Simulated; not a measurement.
The structure below was handed to an optimiser as a first guess. C2H8NSi (charge +1), drawn as [CH2+][Si@@H](C)N.

```xyz
12

N      0.5591     1.7575     0.0738
C      1.5463    -1.0259    -0.2043
C     -1.3860    -0.4970     0.3329
Si     0.1467     0.1255    -0.5329
H      0.6643     1.6780     1.1099
H     -0.2740     2.3632    -0.0992
H      2.4401    -0.6658     0.2929
H      1.4741    -2.0651    -0.5052
H     -1.6396    -1.5083    -0.0461
H     -1.1991    -0.5472     1.4253
H     -2.2295     0.1952     0.1334
H     -0.1026     0.1899    -1.9803
```
Charge +1, spin multiplicity 1.

Problem. Does this structure survive relaxation with PBE-D3(BJ)/def2-TZVP, restricted, and what comes out?

Solution. After 37 energy evaluations the energy has fallen by 66.4 kcal/mol and it rearranges, SMILES CC[SiH]=[NH2+]. Against the intended bonding: No longer counted as bonds: C3–Si4 (1.87 → 2.80 Å). Newly counted as bonds: C2–C3 (3.03 → 1.55 Å). The end point (C1): minimum.

Final geometry:
```xyz
12

N      0.8766     2.2177    -0.0704
C      0.3869    -0.8143     0.0712
C     -0.9517    -1.5180     0.4024
Si     0.1113     0.8578    -0.6361
H      1.5641     2.2197     0.6832
H      0.7137     3.1497    -0.4537
H      1.0453    -0.7307     0.9502
H      0.9471    -1.3887    -0.6901
H     -0.7383    -2.5377     0.7475
H     -1.5002    -1.0009     1.2002
H     -1.6057    -1.5972    -0.4767
H     -0.8492     1.1426    -1.7276
```

Bonds are judged by distance (1.2 times the sum of covalent radii, 1.32 for bridging hydrogen, 1.5 where pieces are held stiffly; atoms across a flat four-ring of two O, N, S or halogen bridges, and doubly bridged s-block atoms, are not joined).

The first relaxation and Hessian took very roughly 7 core-minutes.
